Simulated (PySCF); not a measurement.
Symmetry of computed structures. Computed with CAM-B3LYP/def2-SVPD in PySCF (dipole) on a GFN2-xTB geometry, gas phase. The symmetry is that of the one conformer found, every atom within 0.08 Å of its image; none is proved a minimum here.

(1) `[CH3:1][O:2][c:3]1[nH:4][cH:5][cH:6][p:7]1` with C1–O2–C3–N4 180°, H–C1–O2–C3 60° (nearest H): symmetry, top, dipole?

(2) Point group, rotor type and polarity of `[CH3:1][CH2:2][C@:3]12[CH2:4][C@H:5]1[CH2:6]2` with C1–C2–C3–C4 -91°?

(3) What symmetry has `[CH3:1][C:2](=[O:3])[c:4]1[n:5][n:6][c:7]([CH3:8])[o:9]1` with C1–C2–C4–N5 0°, H–C1–C2–O3 0° (nearest H), H–C8–C7–N6 0° (nearest H)?

## Answers

(1) Cs; asymmetric top; symmetry number 1; 2 operations, which sort the 13 atoms into 12 sets; dipole 2.27 D, in the ab plane, which is the mirror; A, B, C = 4658, 1943, 1383 MHz; heavy atoms equivalent by symmetry: none.

(2) Cs; near-prolate asymmetric top; symmetry number 1; 2 operations, which sort the 16 atoms into 11 sets; dipole 0.73 D, in the ac plane, which is the mirror; A, B, C = 7279, 2567, 2338 MHz; heavy atoms equivalent by symmetry: C4/C6.

(3) Cs; asymmetric top; symmetry number 1; 2 operations, which sort the 15 atoms into 13 sets; dipole 1.69 D, in the ab plane, which is the mirror.

Cost: 3 timed runs behind this (TDDFT CAM-B3LYP/def2-SVPD; inputs of 13 to 16 atoms) took 25 s to 2.3 min of wall time each, on one thread of Arm Neoverse V2 (where recorded). Some hosts were shared, so the times are rough.
